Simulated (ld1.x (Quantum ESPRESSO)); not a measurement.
## Pseudopotential generation for P (Z = 15): ultrasoft, LDA (PZ), non-relativistic.

```
Element                 : phosphorus
Generator               : ld1.x (Quantum ESPRESSO) 7.5
Type                    : ultrasoft
Functional              : LDA (PZ)
Relativity              : non-relativistic
Frozen core             : [Ne]
Valence charge          : 5
Reference configuration : 3s1 3p4
Partial waves           : 3s (bound): rcut 1.00, rcutus 1.20 bohr; 3s channel at 3.45 Ry: rcut 1.00, rcutus 1.20 bohr; 3p (bound): rcut 1.30, rcutus 1.55 bohr; 3p channel at 0.75 Ry: rcut 1.30, rcutus 1.55 bohr; 3d channel at 0.3 Ry: rcut 1.10, rcutus 1.40 bohr
Local potential         : all-electron potential smoothed inside 1.50 bohr (lloc = -1)
Core correction         : none
Augmentation charge     : PSQ, inside the norm-conserving radii
```

All-electron outer shells of the reference configuration (LDA (PZ), non-relativistic, ld1.x):

| shell | level (eV) | outermost node (bohr) | outermost maximum (bohr) |
| --- | --- | --- | --- |
| 2p | -125.97 | – | 0.36 |
| 3s | -14.64 | 0.66 | 1.56 |
| 3p | -6.16 | 0.64 | 1.81 |

Q: Is a potential produced?

A: No. ld1.x (Quantum ESPRESSO) 7.5 stopped with "run_pseudo: Errors in PS-KS equation": the pseudo-atom solver did not find the valence states with the expected number of nodes, which is the usual sign of a ghost state. Before that it printed "Warning: n=1, l=0 expected 0 nodes, found 1".

Timing: the calculation behind this lasted 0.66 s of wall time on one thread (processor not recorded).
